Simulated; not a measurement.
Reaction (cleavage of the B–Si bond): `BB[SiH2]C` + `[OH][AlH2]` → `BB[O][AlH2]` + `C[SiH3]`

Isolated molecules relaxed with PBE0-D4/def2-TZVP; ΔE leaves out vibrations. CBS: MP2 limit from def2 TZ/QZ plus the TZ coupled-cluster correction, frozen cores. This one scheme is used for every species. DFT in def2-TZVPP. B3LYP here is the variant with VWN-RPA as its local correlation; programs differ in this. Each species was taken in one conformer, which may not be the lowest.

| level | ΔE (kcal/mol) |
| --- | --- |
| PBE-D4 | -25.7 |
| BLYP-D4 | -29.6 |
| PBE0 | -28.1 |
| B3LYP | -31.6 |

Task: What does CCSD(T)/CBS give? (Estimate.)

Result: The calculation gave: -30.2 kcal/mol. The listed levels differ from it by 4.5, 0.6, 2.1, -1.4 kcal/mol.

Largest T1 diagnostic among the species: 0.014.

In def2-TZVPP, CCSD(T) changes the Hartree–Fock value by +6.6 kcal/mol (the triples alone add +0.8 kcal/mol) and MP2 changes it by +5.8 kcal/mol. From r2SCAN to r2SCAN0 (25 % exact exchange), in def2-TZVPP and without D4, ΔE moves by −1.4 kcal/mol. At CCSD(T), def2-SVP lies −6.4 kcal/mol from the extrapolated value and def2-TZVPP −0.7 kcal/mol.

CCSD(T)/CBS has its own doubt, a few kJ/mol and more with outer-core shells, so smaller differences from it don't rank the levels.

Wall times of runs on species here (5 to 12 atoms): CCSD(T)/def2-SVP single point (4 runs), 0.35 to 4.8 s each; PBE0-D4/def2-TZVP vibrational analysis (4 runs), 18 s to 3.5 min each. They ran on 2 to 4 threads of Arm Neoverse V1 or Arm Neoverse V2 (where recorded). Some hosts were shared, and the program was a development build.
